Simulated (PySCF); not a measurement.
# A survey of 19F NMR shifts

- geometry from GFN2-xTB
- shieldings: GIAO PBE0/pcSseg-1
- code: PySCF 2.14.0 with density-fitted response routines
- relativity neglected, averaged over atoms made equivalent by symmetry, fast rotation or ring inversion, gas phase, one computed conformer

Shieldings were converted by a linear fit to measured shifts: 19F: δ = 146.13 − 0.903σ +14.6 on sp3 carbon (rms 6.0 ppm, 223 shifts, 7.0 ppm with the 5 outliers that the fit left out vs CFCl3, solution or neat liquid). Occasional misses reach two or three times the rms, and more in compound classes unlike the fitted ones.

Problem. Give the 19F shifts of `N[SiH2]NC/C=C\C(F)(F)F`, `N[SiH2]NC/C=C/C(F)(F)F`, `NC[C@H]([SiH2]N)C(F)F`, `CC/C(=N/[SiH2]N)C(F)(F)F`.

Solution. 
```
                                                compound                   environment  δ (ppm)
                                  N[SiH2]NC/C=C\C(F)(F)F  fluorine of a CF3 group (×3)    -57.0
                                  N[SiH2]NC/C=C/C(F)(F)F  fluorine of a CF3 group (×3)    -66.8
[NH2:1][CH2:2][C@H:3]([SiH2:4][NH2:5])[CH:6]([F:7])[F:8]   F8: fluorine of a CF2 group   -103.2
[NH2:1][CH2:2][C@H:3]([SiH2:4][NH2:5])[CH:6]([F:7])[F:8]   F7: fluorine of a CF2 group   -107.2
                                CC/C(=N/[SiH2]N)C(F)(F)F  fluorine of a CF3 group (×3)    -72.7
```

Run times: 4 timed runs behind this (PBE0/pcSseg-1 NMR shielding; inputs of 18 to 19 atoms) took 61 s to 1.7 min of wall time each, on one thread of Arm Neoverse N1. The hosts were shared with other jobs.
